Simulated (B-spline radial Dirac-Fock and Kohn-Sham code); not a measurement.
These are calculated numbers from a radial atomic solver; the model is the Dirac equation of a negative muon with reduced mass in the field of a spherical finite nucleus, with the Uehling potential to all orders; nuclear polarisation, deformation, hyperfine structure, self-energy, higher-order vacuum polarisation, relativistic recoil and electron screening are left out. The nuclear charge is a Fermi distribution (skin thickness 2.3 fm).

Question: A muonic atom of atomic mass 290.20 u emits these computed lines: 2p3/2 → 1s1/2 7732 keV, 3d5/2 → 2p3/2 4306 keV, 4f7/2 → 3d5/2 1854 keV, 5g9/2 → 4f7/2 857.3 keV. Which element is it, and what rms charge radius was used?

Answer: Moscovium (Z = 115, nuclide ²⁹⁰Mc); the high transitions hardly feel the nucleus and fix Z. The 2p → 1s line lies 30700 keV below the value for a point nucleus without QED, which for this nuclear model gives a radius near 6.10 fm (6.1036 fm was used).
